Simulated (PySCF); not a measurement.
**How the electrostatic solvation energy scales with the dielectric constant**

System: C2H9BClN (SMILES BCl.CNC), singlet, geometry from GFN2-xTB. Level: PBE/6-31G in PySCF. Sums are taken with unrounded values, so a last digit can differ.

IEF-PCM at a fixed geometry gives E(solvent) - E(gas) = -11.39 kcal/mol in dimethylsulfoxide (ε = 46.826). Other solvents: acetonitrile (ε = 35.688), 2-propanol (ε = 19.264), chloroform (ε = 4.7113).

**Question.** Estimate the other solvents by scaling with f(ε) = (ε - 1)/(2ε + 1) (Onsager, for a dipole).

**Answer.** f = 0.4842 for dimethylsulfoxide; each estimate is -11.39 × f(ε)/0.4842.
| solvent | f(ε) | estimate (kcal/mol) | IEF-PCM run (kcal/mol) |
|---|---|---|---|
| acetonitrile | 0.4793 | -11.28 | -11.27 |
| 2-propanol | 0.4621 | -10.87 | -10.83 |
| chloroform | 0.3561 | -8.38 | -8.21 |
The scaling leaves out higher multipoles, the cavity's shape and the solute's polarisation. Cavity and dispersion terms are in neither column.
